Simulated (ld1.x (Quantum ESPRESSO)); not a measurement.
## Building the ultrasoft potential for dysprosium (Dy) (LDA (PZ), scalar-relativistic).

ld1.x (Quantum ESPRESSO) 7.5 input, shortened:

```
&input
   title='Dy', zed=66., rel=1, dft='PZ', iswitch=3,
   config='[Xe] 4f10 5d0 6s1 6p0'
 /
 &inputp
   pseudotype=3, tm=.true., lloc=-1, rcloc=2.45,
   nlcc=.true., rcore=0.60
 /
8
5S  1  0   2.00   0.00  1.65  1.75  0.0
6S  2  0   1.00   0.00  1.65  1.75  0.0
5P  2  1   6.00   0.00  2.35  3.05  0.0
6P  3  1   0.00   0.00  2.35  3.05  0.0
5D  3  2   0.00   0.00  3.10  3.80  0.0
5D  3  2   0.00   4.65  3.10  3.80  0.0
4F  4  3  10.00   0.00  0.70  0.95  0.0
4F  4  3   0.00   1.10  0.70  0.95  0.0
 &test
   configts(1)='4f10 5s2 5p6 5d0 6s1 6p0'
 /
```

All-electron outer shells of the reference configuration (LDA (PZ), scalar-relativistic, ld1.x):

```
shell  level (eV)  outermost node (bohr)  outermost maximum (bohr)
   4p     -297.49                   0.28                      0.51
   4d     -159.37                   0.26                      0.53
   5s      -55.64                   0.63                      1.16
   5p      -32.03                   0.67                      1.33
   4f       -9.83                      –                      0.54
   6s       -9.12                   1.56                      3.19
   5d       -7.13                   0.76                      2.03
   6p       -5.57                   1.89                      4.15
```

Problem. Does the generator finish with these settings?

Solution. Yes, a potential is produced.

Problem. Is the overlap operator S = 1 + Σ q|β⟩⟨β| positive definite (Bessel basis up to 400 Ry)?

Solution. No: its lowest eigenvalue is -593.208, in the p channel, so the generalised eigenproblem breaks down once the basis is large enough.

Test run stopped at test 1 of 9 (negative rho).

A Bessel basis up to 400 Ry misses an occupied level by 0.87 Ry, so cutoffs and ghosts were not judged. Its overlap operator is not positive definite in a basis up to 400 Ry (lowest eigenvalue p -593.21, d -0.04), so the file is unfit for use: the generalised eigenproblem breaks down once the basis is large enough, and its test numbers describe a broken file. The potential misses its own reference levels by up to 0.9 eV.

Run time: the run behind this took 2.2 s (wall time) on one thread (processor not recorded).
